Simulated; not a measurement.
The numbers below are computed, except where a source is named.
Ac83+, 6 electrons, occupied as [He] 2s2 2p2. Code: a radial shooting solver on a logarithmic mesh with Libxc functionals. Model: Dirac Kohn-Sham, B86b exchange with PBE correlation, spin-unpolarised, spherical densities, point nucleus; open shells are shared between the two j in proportion to 2j + 1. Some entries of the table are withheld. Estimate them.

orbital,occ.,eigenvalue (eV),<r> (bohr)
1s1/2,2,-117459.1,0.01427
2s1/2,2,(1),0.05763
2p1/2,0.666667,-28561.20,0.04659
2p3/2,1.33333,-25037.07,0.05576
3s1/2,0,-12202.90,(2)
3p1/2,0,-12071.34,(3)
3p3/2,0,-11049.94,(4)
3d3/2,0,(5),(6)
3d5/2,0,(7),(8)

Answer. 
(1) 2s1/2 eigenvalue (eV): -28967.12
(2) 3s1/2 <r> (bohr): 0.1377
(3) 3p1/2 <r> (bohr): 0.1273
(4) 3p3/2 <r> (bohr): 0.1406
(5) 3d3/2 eigenvalue (eV): -10934.25
(6) 3d3/2 <r> (bohr): 0.1180
(7) 3d5/2 eigenvalue (eV): -10685.95
(8) 3d5/2 <r> (bohr): 0.1222

Timing: the calculation behind this took 0.07 s (wall time) on one thread (processor not recorded).
